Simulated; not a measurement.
`C[NH][SnH]([F])[Cl]` + NH₃ → `[NH2][SnH]([F])[Cl]` + CH₃NH₂  (ligand exchange at the Sn–N bond)

Calculated with an electronic-structure code (gas phase, PBE0-D4/def2-TZVP geometries, no zero-point term in ΔE). CCSD(T)/CBS is the MP2 limit (def2-TZVPP, def2-QZVPP) plus CCSD(T) − MP2 in def2-TZVPP, frozen cores. This one scheme is used for every species. def2 core potentials past Kr. For Sn outer-core shells are correlated without core-valence functions, which leaves a few kJ/mol of doubt a bond. Each species was taken in one conformer, which may not be the lowest.

`C[NH][SnH]([F])[Cl]`:

```xyz
10

C    -0.052   -0.751    1.275
N     0.797   -0.354    0.159
Sn    0.061    0.877   -1.222
F    -0.467    2.404   -0.203
Cl   -1.957    0.137   -2.103
H    -0.845   -1.460    1.009
H     0.563   -1.203    2.058
H    -0.523    0.135    1.707
H     1.302   -1.139   -0.229
H     1.122    1.354   -2.451
```

NH₃:

Cartesian coordinates in Å:
```
N 0.151 0.238 0.002
H 0.703 -0.556 -0.301
H -0.211 0.014 0.921
H -0.643 0.304 -0.622
```

`[NH2][SnH]([F])[Cl]`:

Cartesian coordinates in Å:
```
N 0.080 -0.125 -1.326
Sn 0.139 -0.178 0.668
F -1.623 0.087 1.383
Cl 1.348 1.673 1.321
H 0.014 0.820 -1.684
H -0.672 -0.670 -1.729
H 0.714 -1.606 1.366
```

CH₃NH₂:

```xyz
7

C    -0.113    0.034   -0.556
N     0.040    0.244    0.874
H     0.265   -0.927   -0.934
H     0.404    0.831   -1.096
H    -1.170    0.104   -0.821
H     1.015    0.194    1.139
H    -0.441   -0.479    1.394
```

| species | CCSD(T)/CBS(def2) energy (Eh) |
| --- | --- |
| `C[NH][SnH]([F])[Cl]` | -869.43527 |
| NH₃ | -56.50880 |
| `[NH2][SnH]([F])[Cl]` | -830.19021 |
| CH₃NH₂ | -95.75281 |

(1) Work out ΔE.

Largest T1 diagnostic among the species: 0.013.

Answers

(1) ΔE = (-830.19021) + (-95.75281) − (-869.43527) − (-56.50880) = 0.00105 Eh = +0.03 eV.

In def2-TZVPP, CCSD(T) changes the Hartree–Fock value by +0.09 eV (the triples alone add +0.02 eV) and MP2 changes it by +0.10 eV. Leaving LDA and LC-ωPBE aside and taking each functional with its dispersion term where it has one, the values, not all of them listed here, spread over 0.04 eV, from B2PLYP to BLYP-D4. LDA lies +0.03 eV from PBE without D4.

Wall times of runs on species here (4 to 10 atoms): BLYP-D4/def2-TZVPP single point (4 runs), 0.46 to 2.4 s each on 2 to 4 threads; LC-wPBE/def2-TZVPP single point (2 runs), 0.75 to 2.6 s each on 2 to 4 threads; CCSD(T)/def2-QZVPP single point, 10 s on 2 threads; MP2/def2-QZVPP single point (3 runs), 4.9 to 19 s each on 2 to 4 threads; PBE0-D4/def2-TZVP vibrational analysis (4 runs), 7.5 s to 2.5 min each on 2 to 4 threads; CCSD(T)/def2-TZVPP single point (4 runs), 1.6 s to 3.9 min each on 2 to 4 threads. They ran on AMD EPYC 7B13 or AMD EPYC 7R13 (where recorded). Some hosts were shared, so the times are rough. The program was a development build.
